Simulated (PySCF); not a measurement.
Intended: yttrium atom (Y), doublet (core potentials on Y), PySCF with SVWN5/def2-SVP.

Input for PySCF:
```python
from pyscf import gto, scf, dft

mol = gto.M(
    atom='''
Y     0.000000    0.000000    0.000000
''',
    basis='def2-svp',
    ecp={'Y': 'def2-svp'},
    charge=0,
    spin=1,
    verbose=4,
)

mf = dft.UKS(mol)
mf.xc = 'lda,vwn'
mf.max_cycle = 2
mf.kernel()
```

It wrote (shortened):

```
nuclear repulsion = 0
number of shells = 11
number of NR pGTOs = 57
number of NR cGTOs = 31
basis = def2-svp
ecp = {'Y': 'def2-svp'}

******** <class 'pyscf.dft.uks.UKS'> ********
method = UKS
initial guess = minao
damping factor = 0
level_shift factor = 0
DIIS = <class 'pyscf.scf.diis.CDIIS'>
diis_start_cycle = 1
diis_space = 8
diis_damp = 0
SCF conv_tol = 1e-09
SCF conv_tol_grad = None
SCF max_cycles = 2
direct_scf = True
direct_scf_tol = 1e-13
number electrons alpha = 6  beta = 5
XC library pyscf.dft.libxc version 7.1.2
    S. Lehtola, C. Steigemann, M. J. T. Oliveira, and M. A. L. Marques,  SoftwareX 7, 1–5 (2018)
XC functionals = lda,vwn
    P. A. M. Dirac,  Math. Proc. Cambridge Philos. Soc. 26, 376 (1930)
    F. Bloch,  Z. Phys. 57, 545 (1929)
    S. H. Vosko, L. Wilk, and M. Nusair,  Can. J. Phys. 58, 1200 (1980)
radial grids:
    Treutler-Ahlrichs [JCP 102, 346 (1995); DOI:10.1063/1.469408] (M4) radial grids

becke partition: Becke, JCP 88, 2547 (1988); DOI:10.1063/1.454033
pruning grids: <function nwchem_prune>
grids dens level: 3
symmetrized grids: False
atomic radii adjust function: <function treutler_atomic_radii_adjust>
small_rho_cutoff = 0
Set gradient conv threshold to 3.16228e-05
tot grids = 21880
init E= -32.8204115560664

cycle= 1 E= -37.5885328378616  delta_E= -4.77  |g|= 0.541  |ddm|= 3.34
cycle= 2 E= -37.6197325169592  delta_E= -0.0312  |g|= 0.743  |ddm|= 3.05
SCF not converged.
SCF energy = -37.6197325169592 after 2 cycles  <S^2> = 0.75413741  2S+1 = 2.0041331
```

What went wrong, and how is it mended?

max_cycle is too small for the SCF. The run doesn't converge: `SCF not converged.`. Mend: leave the default of 50.
```diff
 mf.xc = 'lda,vwn'
-mf.max_cycle = 2
 mf.kernel()
```
The mended run converges to -38.09040 Eh.
